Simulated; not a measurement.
Results at the PBE0-D4/def2-TZVP geometry: LUMO energy (PBE0/def2-TZVPP) -0.75 eV; LUMO energy (PBE/def2-TZVPP) -1.58 eV; LUMO energy (B3LYP/def2-TZVPP) -0.94 eV.

(1) Which molecule gave them?
A. `CC1N=C1N`
B. `[CH3][InH]/[CH]=C\F`
C. `CC1(S)OB1F`
D. `[SiH3]C1([SiH3])[SiH2]S1`

Results:

(1) D. The others give `CC1N=C1N`: 0.75, -0.10, 0.37; `[CH3][InH]/[CH]=C\F`: -1.55, -2.30, -1.83; `CC1(S)OB1F`: -0.14, -1.05, -0.43.

B3LYP here is the variant with VWN-RPA as its local correlation; programs differ in this.

Wall-clock times of runs on species here: PBE0-D4/def2-TZVP vibrational analysis (3 runs), 94 s to 3.4 min each. They ran on 4 threads of Arm Neoverse V1 or Intel Xeon Platinum 8375C (where recorded). Some shared hosts; development build.
